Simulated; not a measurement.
Species: Lr II. Configuration: [Rn] 5f14 7s1.5 7p0.5 (fractional occupations, a model configuration). Calculated with a radial shooting solver on a logarithmic mesh with Libxc functionals: scalar-relativistic Kohn-Sham, LDA (Slater exchange, Perdew-Wang correlation), spin-polarised, spherical densities, point nucleus; open shells are filled with parallel spins first (spin-orbit coupling, left out, can overturn this in heavy ions). Some entries of the table are withheld. Estimate them.

orbital,occ.,eigenvalue (eV),<1/r> (bohr^-1),<r> (bohr)
1s up,1,-154247.4,154.7,0.01138
1s down,1,-154247.4,154.7,0.01138
2s up,1,-30187.94,36.44,0.04778
2s down,1,-30187.94,36.44,0.04778
2p up,3,-23831.01,27.98,0.04635
2p down,3,-23831.00,27.98,0.04635
3s up,1,-7890.525,13.21,0.1239
3s down,1,-7890.522,13.21,0.1239
3p up,3,-6172.648,10.89,0.1312
3p down,3,-6172.645,10.89,0.1312
3d up,5,-4955.908,9.950,0.1202
3d down,5,-4955.905,9.950,0.1202
4s up,1,-2142.567,5.787,0.2655
4s down,1,-2142.562,5.787,0.2655
4p up,3,-1585.362,4.885,0.2919
4p down,3,-1585.356,4.885,0.2919
4d up,5,-1121.955,4.400,0.3014
4d down,5,-1121.949,4.400,0.3014
4f up,7,-662.0854,4.059,0.2898
4f down,7,-662.0801,4.059,0.2898
5s up,1,-508.9852,2.700,0.5339
5s down,1,-508.9779,2.700,0.5339
5p up,3,-328.2356,2.263,0.6102
5p down,3,-328.2275,2.263,0.6102
5d up,5,-166.9960,1.905,0.7020
5d down,5,-166.9837,1.905,0.7020
6s up,1,-80.4357,1.142,1.169
6s down,1,-80.3950,1.142,1.169
6p up,3,-39.0464,0.8613,1.502
6p down,3,-38.9480,0.8631,1.499
5f up,7,-20.8958,1.347,0.9905
5f down,7,-20.8591,1.348,0.9887
7s up,1,(1),0.3999,3.124
7s down,0.5,(2),0.4018,3.118
7p up,0.5,-6.7814,0.2844,4.344
7p down,0,-6.2567,0.2789,4.434

Answer. 
(1) 7s up eigenvalue (eV): -12.6093
(2) 7s down eigenvalue (eV): -12.0525

The calculation behind this took 0.44 s of wall time on one thread (processor not recorded).
